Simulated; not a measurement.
## A barrier at the coupled-cluster level

Start structure (BNH₂BrF, closed shell), relaxed at PBE0-D4/def2-TZVP:

B1  (0.463, 0.285, -0.251)
Br2  (1.004, -0.500, -1.930)
N3  (-0.593, -0.242, 0.474)
H4  (-1.118, -1.041, 0.168)
F5  (1.131, 1.343, 0.188)
H6  (-0.887, 0.155, 1.350)
(Å)

The step: BNH₂BrF ([NH2][B]([F])[Br]) → BNHF ([NH][B][F]) + HBr; bonds formed: Br2–H4; bonds broken: B1–Br2, N3–H4. Computed with an electronic-structure code (basis: def2-TZVPP and def2-QZVPP); correlated methods freeze the cores. Filled d shells of the heavier atoms are correlated. The def2 sets are not built for correlating such inner shells, so the correlated values are less sure here. Extrapolation: Hartree–Fock as exp(−7.88 √X), correlation as X^−2.97. Energies below are by CCSD(T) at an estimated basis limit (MP2 extrapolated from triple and quadruple zeta, plus CCSD(T) − MP2 in triple zeta).

Task: What are the electronic barrier and the energy of the step, from the start structure to the end structure? (An estimate is asked for; the value comes from the calculation.)

Result: By the calculation: Barrier 3.137 eV; step energy 2.679 eV (uphill); reverse barrier, their difference, 0.457 eV. Barrier and step energy count from the start structure, the reverse barrier from the end structure.

The saddle point: One imaginary mode of 902i cm⁻¹.
```
  pair  start (Å)  saddle (Å)  end (Å)
Br2–H4       3.03        1.64     1.45
B1–Br2       1.93        2.86     3.95
 N3–H4       1.00        1.37     1.95
```

Zero-point energy (harmonic, PBE0-D4): ZPE is 0.951 eV at the start and 0.699 eV at the saddle, so the barrier goes from 3.137 to 2.884 eV.

First-order rate constant out of the start structure at 698 K by transition-state theory, with harmonic vibrational free energies alone and no tunnelling: ΔA‡ = 2.813 eV, so k = (kB T/h) exp(−ΔA‡/kB T) ≈ 10^-7 s⁻¹ (an order of magnitude at best: rotation, the number of equivalent paths and anharmonicity are left out).

No T1 diagnostic of these runs exceeds 0.013.

Labels in which every atom is bracketed show which atoms are joined, not bond orders.

For scale, one of the runs: CCSD(T)/def2-TZVPP, 169 basis functions, launched by `dft run in.yaml --threads 4 --pin off --events-out ev --progress --plain --max-ram 9574MiB`. Hardware: 4 CPU threads of an Arm Neoverse V1, shared host. Wall time 35 s; peak host memory 1.5 GiB.
